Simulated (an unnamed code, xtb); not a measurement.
One start relaxed at several levels (xtb for GFN2-xTB, else the unnamed code in def2-TZVP; the unnamed code runs unrestricted): CH7Si2 (intended: SMILES [SiH3][CH][SiH3]), every atom displaced at random, sigma 0.20 A.

```xyz
10

Si    -0.2252     1.2676    -0.8536
C      0.1296    -0.3120     0.0252
Si     0.1627    -1.1809     1.0986
H      0.6624     1.8340    -2.1439
H     -1.7742     1.6651    -1.0839
H      0.2796     2.3311     0.1555
H      0.8093    -0.6928    -1.2932
H      1.4504    -2.2037     1.1077
H     -1.3606    -2.6191     0.9335
H     -0.1340    -0.0893     2.0543
```
Charge 0, spin multiplicity 2.

Saddle points are followed down their imaginary modes. Bonds are judged by distance (1.2 times the sum of covalent radii, 1.32 for bridging hydrogen, 1.5 where pieces are held stiffly; atoms across a flat four-ring of two O, N, S or halogen bridges, and doubly bridged s-block atoms, are not joined).

The multiplicity alone is fixed; the levels may sit in different spatial states.

| level | first stationary point | lowering from it (kcal/mol) | final structure | point group | C–Si bonds (Å) | C–H bonds (Å) | Si–H bonds (Å) | lowest mode (cm⁻¹) | rough cost (core-s, shared machine) |
|---|---|---|---|---|---|---|---|---|---|
| GFN2-xTB | minimum | 0.0 | same bonds | C2 | 1.859 | 1.084 | 1.462 to 1.470 | 33 | - |
| PBE | first-order saddle, 57i cm⁻¹ | 0.2 | same bonds | C2v | 1.852 | 1.098 | 1.494 to 1.501 | 44 | 600 |
| PBE0 | minimum | 0.0 | same bonds | C2v | ? | ? | ? | 44 | 500 |

### Question
Estimate the withheld PBE0 entries.

### Answer

- PBE0, C–Si bonds (Å): 1.846
- PBE0, C–H bonds (Å): 1.091
- PBE0, Si–H bonds (Å): 1.486 to 1.490

GFN2-xTB: Another start of this set ends 9.02 kcal/mol lower at this level (C[SiH][SiH3]; C1).
GFN2-xTB: This xTB method has no spin polarisation; the multiplicity only sets the occupations.
PBE: Another start of this set ends 15.8 kcal/mol lower at this level (C[SiH][SiH3]; C1).
PBE, PBE0: At the end point <S²> = 0.75.
PBE0: Another start of this set ends 14.2 kcal/mol lower at this level (C[SiH][SiH3]; C1).
